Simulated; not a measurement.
Coupled-cluster diagnostics for (MeBe-mu-F)2 (C₂H₆Be₂F₂).

Geometry of the singlet (r2SCAN-D4/def2-SVP):

```
atom   x (Å)   y (Å)   z (Å)
 Be1  -0.116   0.437   1.049
  C2  -0.325   1.109   2.574
  F3  -0.110  -1.034   0.431
 Be4   0.150  -0.461  -1.035
  C5   0.326  -1.112  -2.573
  F6   0.149   1.010  -0.416
  H7  -0.231   0.371   3.389
  H8  -1.324   1.571   2.686
  H9   0.400   1.916   2.782
 H10  -0.614  -1.052  -3.153
 H11   1.083  -0.579  -3.175
 H12   0.612  -2.178  -2.560
```

Correlated methods freeze 4 core orbitals.

Problem. Estimate the CCSD(T) correlation energy, the shares of MP2 and (T), T1 and the reference's ⟨S²⟩ for: charge 0, singlet, own geometry in def2-TZVP; and the rough time on 4 threads of Arm Neoverse V1 on a shared host.

Solution. 
```json
{"state": "charge 0, singlet, own geometry", "basis": "def2-TZVP", "correlation (eV)": "-29.198", "MP2 share (%)": "93.1", "(T) share (%)": "2.8", "T1": "0.010", "⟨S²⟩ (pure)": "0.00 (0.00)", "wall time": "1.9 min"}
```
Customary marks for T1 are 0.02 (closed shells), 0.045 (open shells) and about 0.05 (3d metals). T1 stays under 0.02 throughout.
